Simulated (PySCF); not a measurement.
# At⁶⁶⁺: ionisation energy

At⁶⁶⁺ [Ar] 3d1 (2D) → At⁶⁷⁺ [Ar] (1S), as a difference of total energies. All numbers are calculated (PySCF 2.14, scalar relativity by spin-free X2C-1e, in an uncontracted even-tempered set (17 s from 20 bohr⁻², ratio 2.5; 13 p from 26 bohr⁻², ratio 2.5; 7 d from 26 bohr⁻², ratio 2.5; 4 f from 89 bohr⁻², ratio 2.7; 3 g from 130 bohr⁻², ratio 2.7)). Correlated levels: outer shells: [Ne] frozen; virtual orbitals above 40 to 60 times the deepest correlated orbital energy dropped. The calculations carry no spin-orbit coupling.

| method | ionisation energy (eV) |
| --- | --- |
| UHF | 7487.9 |
| LDA | 7487.7 |
| PBE | 7489.9 |
| PBE0 | 7489.8 |
| r2SCAN | 7490.9 |
| BP86 | 7490.8 |
| PW91 | 7491.1 |
| MP2 (outer shells) | 7487.6 |
| SCS-MP2 (outer shells) | 7487.5 |

A first-order spin-orbit estimate (lowest level to lowest level, LS coupling) adds 87.811 eV.

Breit and QED terms and the two-electron picture change are absent.

First order in ζ underestimates the shift of j = l − 1/2 levels at high Z.

For comparison: 7570 ± 40 eV (theoretical estimate listed by NIST; NIST Atomic Spectra Database, ionization energies).
